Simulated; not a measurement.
Reactions of Cl2FGa, SMILES `[F][Ga]([Cl])[Cl]`.

Calculated with an electronic-structure code (gas phase, PBE0-D4/def2-TZVP geometries, no zero-point term in ΔE). CBS: MP2 limit from def2 TZ/QZ plus the TZ coupled-cluster correction, frozen cores. This one scheme is used for every species, atoms too. DFT in def2-TZVPP. B3LYP here is the variant with VWN-RPA as its local correlation; programs differ in this. Open shells (•) are unrestricted, without spin–orbit coupling. Spin–orbit coupling would lower the free atoms: a little for Cl, F; clearly for Ga. def2 core potentials past Kr. Bonds to Ga, In are less sure, by a few kJ/mol each and by 10 to 20 or more in all where they break to atoms, as the def2 sets lack core-valence functions. Scalar relativity is left out up to krypton. Each species was taken in one conformer, which may not be the lowest.

```tsv
reaction	r2SCAN-D4 (kJ/mol)	B3LYP-D4 (kJ/mol)	PBE-D4 (kJ/mol)	CCSD/CBS(def2) (kJ/mol)	CCSD(T)/CBS(def2) (kJ/mol)
`[F][Ga]([Cl])[Cl]` + `CC(C)CC(C)(C)C` → `C[C](C)(C)[Ga]([F])[Cl]` + `CC(C)CCl`	119	112	105	119	117
`[F][Ga]([Cl])[Cl]` + H₂S → `[F][Ga]([SH])[Cl]` + HCl	15	16	11	16	14
`[F][Ga]([Cl])[Cl]` + H₂ → `[Cl][GaH][Cl]` + H–F	56	50	47	42	45
`[F][Ga]([Cl])[Cl]` + `C#[C][In]([F])[F]` → `[F][Ga]([F])[Cl]` + `C#[C][In]([F])[Cl]`	-22	-21	-18	-22	-21
`[F][Ga]([Cl])[Cl]` → Cl• + `[F][Ga][Cl]`•	412	394	407	420	429
`[F][Ga]([Cl])[Cl]` + H₂O → `[OH][Ga]([F])[Cl]` + HCl	54	55	54	56	55
`[F][Ga]([Cl])[Cl]` + H–F → `[F][Ga]([F])[Cl]` + HCl	34	35	37	40	41
`[F][Ga]([Cl])[Cl]` → 2 Cl• + F• + Ga•	1224	1161	1224	1183	1213
```

Largest T1 diagnostic: 0.017, for `C#[C][In]([F])[F]`.

Wall times of runs on species here (2 to 26 atoms): PBE-D4/def2-TZVPP single point (16 runs), 0.1 to 4.7 s each on 2 to 6 threads, plus one NVIDIA H100 GPU for 2 of the runs; PBE0-D4/def2-TZVP vibrational analysis (15 runs), 0.15 s to 5 min each on 2 to 4 threads, plus one NVIDIA H100 GPU for one of the runs. They ran on various AMD EPYC, Arm Neoverse and Intel Xeon processors (where recorded). Some hosts and some GPUs were shared with other jobs. The program was a development build.
